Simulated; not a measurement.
Computed with an electronic-structure code on PBE0-D4/def2-TZVP structures; ΔE is electronic, products minus reactants. CBS: MP2 limit from def2 TZ/QZ plus the TZ coupled-cluster correction, frozen cores. This one scheme is used for every species. DFT in def2-TZVPP. Each species was taken in one conformer, which may not be the lowest.

Reaction (redistribution): `BF` + `N[SiH2]C[SiH](N)Cl` → `BC[SiH](N)Cl` + `N[SiH2]F`

CCSD(T)/CBS gives -12.6 kJ/mol.

Q: Another level gave -16.1 kJ/mol. Which?
A. PBE0-D4/def2-TZVPP
B. B2PLYP/def2-TZVPP
C. HF/def2-TZVPP
D. r2SCAN-D4/def2-TZVPP

A: B. B2PLYP -16.1, r2SCAN-D4 -11.5, PBE0-D4 -5.6, HF/def2-TZVPP -26.1 kJ/mol.

Largest T1 diagnostic among the species: 0.013.

In def2-TZVPP, CCSD(T) changes the Hartree–Fock value by +17.4 kJ/mol (the triples alone add +3.6 kJ/mol) and MP2 changes it by +16.5 kJ/mol. The D4 term adds +13.9 kJ/mol with B3LYP and +8.0 kJ/mol with PBE0; it sums over pairs of atoms, weighted by their polarisabilities, and B3LYP, whose exchange is more repulsive, gets the larger term.

B3LYP here is the variant with VWN-RPA as its local correlation; programs differ in this.

CCSD(T)/CBS has its own doubt, a few kJ/mol and more with outer-core shells, so smaller differences from it don't rank the levels.

Wall times of runs on species here: PBE0-D4/def2-TZVP relaxation (4 runs), 1.9 to 72 s each. They ran on 2 to 4 threads of AMD EPYC 7R13 or Arm Neoverse V2 (where recorded), plus one NVIDIA H100 GPU for one of the runs. Some shared hosts and GPUs; development build.
